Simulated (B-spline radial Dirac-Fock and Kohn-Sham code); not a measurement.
# L3 emission of Bk⁵⁺

System: the Bk⁵⁺ ion, [Rn] 5f6.

The run's input, task.json:

```json
{"items": [{
  "Z": 97,
  "q": 5,
  "cfg": [[1, 0, 2], [2, 0, 2], [2, 1, 6], [3, 0, 2], [3, 1, 6], [3, 2, 10], [4, 0, 2], [4, 1, 6], [4, 2, 10], [4, 3, 14], [5, 0, 2], [5, 1, 6], [5, 2, 10], [5, 3, 6], [6, 0, 2], [6, 1, 6]],
  "A": 247,
  "rrms": 5.8153,
  "do": ["binding", "quiet", "decay"],
  "holes": ["K", "L1", "L2", "L3", "M1", "M2", "M3", "M4", "M5", "N1", "N2", "N3", "N4", "N5", "N6", "N7"]
}]}
```

Launch: `python xray_run.py task.json out`

Level of theory: independent-particle radiative and Coulomb Auger rates from relativistic LDA hole-state orbitals, with Dirac-Fock energies; an atomic code on a B-spline grid.

```
 line  multipole  energy (eV)  width (meV)  share (%)
   Lℓ         E1      12879.5          223       4.87
L3-M2         E2      13286.0         2.95     0.0644
L3-M3         E2      14448.4         2.71     0.0590
  Lα2         E1      15078.4          347       7.57
  Lα1         E1      15304.1         3040       66.4
  Lβ6         E1      17678.7         57.8       1.26
 Lβ15         E1      18474.4         70.9       1.55
  Lβ2         E1      18531.1          655       14.3
L3-N6         E2      18921.4         1.13     0.0246
L3-N7         E2      18936.2         6.18      0.135
  Lβ7         E1      19029.8         15.6      0.341
L3-O4         E1      19302.5         14.9      0.325
  Lβ5         E1      19314.4          138       3.01
L3-P1         E1      19385.7         3.53     0.0769
```

The listed lines hold 100.0 % of the radiative rate. The radiative width is 4.59 eV in the length form and 4.65 eV in the velocity form; the two differ because the transition energies are not eigenvalue differences of the potential that gave the orbitals.

Values without a named source are computed, but for edge energies of neutral atoms, which are taken from tables.
